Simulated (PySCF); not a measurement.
**Question.** What does the PBE0-D3(BJ)/def2-SVP structure of Cu(hfac)(C2Me2), `C[C]1#[C](C)->[Cu]<-12[O]C(=CC(=[O]->2)C(F)(F)F)C(F)(F)F` look like in three dimensions? (Singlet state.)

**Answer.** 
```xyz
25
C9H7CuF6O2 angstrom
Cu    -0.5298   -0.7059    0.1027
O      1.2516   -0.4099   -0.6870
C      1.7863    0.7188   -0.7223
C      3.1961    0.7660   -1.3407
F      3.5413   -0.4059   -1.8469
F      4.0966    1.1042   -0.4145
F      3.2569    1.6789   -2.3125
C      1.2777    1.9413   -0.2626
C      0.0279    2.0645    0.3595
C     -0.3577    3.4830    0.8185
F     -1.5894    3.5168    1.2971
F     -0.2773    4.3485   -0.1949
F      0.4767    3.9031    1.7731
O     -0.8131    1.1726    0.6036
H      1.8824    2.8383   -0.3944
C     -1.0812   -2.6048    0.0020
C     -0.2542   -3.6457   -0.6145
C     -1.9907   -1.9710    0.5733
C     -3.2314   -1.5939    1.2559
H      0.7364   -3.6947   -0.1394
H     -0.7407   -4.6286   -0.5192
H     -0.0929   -3.4358   -1.6821
H     -3.8971   -2.4659    1.3479
H     -3.7618   -0.8042    0.7042
H     -3.0228   -1.2059    2.2638
```

Any rigid rotation of these coordinates is as good. Atoms count from 1 in this order. Of the pairs four or more bonds apart, F7···H15 is among the closest relative to their van der Waals radii: 2.63 Å, 98 % of the sum of Bondi's values. Cu1 (copper bonded to 2 C and 2 O) has angles from 36.6° to 152.9°. The C–C distances run from 1.247 Å (C16–C18) to 1.540 Å (C3–C4), a spread of 0.293 Å.

Bonds between heavy atoms (Å): Cu1–O2 1.971, Cu1–O14 1.965, Cu1–C16 1.980, Cu1–C18 1.989, O2–C3 1.249, C3–C4 1.540, C3–C8 1.402, C4–F5 1.322, C4–F6 1.335, C4–F7 1.335, C8–C9 1.402, C9–C10 1.540, C9–O14 1.250, C10–F11 1.322, C10–F12 1.335, C10–F13 1.336, C16–C17 1.465, C16–C18 1.247, C18–C19 1.466.

The calculation used PBE0-D3(BJ)/def2-SVP geometry optimisation, gas phase (PySCF).

Point group: near C2v, missed by 0.31 Å at most; the miss may be what the optimiser left on a soft mode. No PBE0-D3(BJ)/def2-SVP frequencies stand behind this structure, so it isn't proved a minimum. Torsions: O14–Cu1–O2–C3 0°, O2–Cu1–O14–C9 1°, O2–Cu1–C16–C17 -1°, O2–Cu1–C18–C16 -1°, Cu1–O2–C3–C4 178°.

The PBE0-D3(BJ)/def2-SVP geometry optimisation behind this (25 atoms in its input) needed 15 min on 2 threads of Intel Xeon Platinum 8488C, with a peak memory of 3.1 GiB. The host was shared with other jobs.
